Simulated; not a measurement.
Species: the protactinium ion Pa65+. Configuration: [Ar] 3d8 (the NIST ground configuration).

Calculated with a radial shooting solver on a logarithmic mesh with Libxc functionals: Dirac Kohn-Sham, relativistic LDA (MacDonald-Vosko exchange, VWN5 correlation), spin-unpolarised, spherical densities, finite nucleus; open shells fill j = l - 1/2 first; Fermi nuclear charge, rms radius 5.6995 fm.

Energy parts (hartree):
| part | energy |
|---|---|
| total | -23181.0628 |
| kinetic | 28723.8576 |
| electron-nucleus | -54921.7240 |
| Hartree | 3241.3444 |
| exchange-correlation | -224.5409 |

Orbitals (lengths in bohr, moments of r in powers of bohr; r(90%) holds 90 % of the orbital's charge):
orbital  occ.  eigenvalue (hartree)  r(90%)
1s1/2       2             -4270.586  0.0258
2s1/2       2             -924.1865  0.0909
2p1/2       2             -898.7528  0.0788
2p3/2       4             -766.5697  0.0919
3s1/2       2             -340.0779   0.215
3p1/2       2             -329.0831   0.206
3p3/2       4             -296.4810   0.228
3d3/2       4             -279.8809   0.202
3d5/2       4             -272.9772   0.208
4s1/2       0             -172.7546   0.401
4p1/2       0             -167.9518   0.397
4p3/2       0             -155.9683   0.427

The highest occupied level is 3d5/2 at -7428.1 eV. For comparison, the ionisation energy in NIST's Atomic Spectra Database is 7510 eV (theoretical). In exact Kohn-Sham theory the highest level is minus the ionisation energy, but local and semilocal functionals leave it too shallow, through self-interaction and a potential that decays too fast; potentials with the right tail come closer. The electron density at the nucleus is 5.572e+06 e/bohr^3. The density falls to 0.001 e/bohr^3 at r = 0.51 bohr. Summed over all electrons, <r^2> = 0.3962 bohr^2, which gives a Langevin (diamagnetic) susceptibility term of -0.314 x 10^-6 cm^3/mol.

Beside tabulated values, note that spin-unpolarised runs miss the spin-polarisation part of the exchange energy of open shells.

The run behind this took 0.06 s on one thread (processor not recorded).
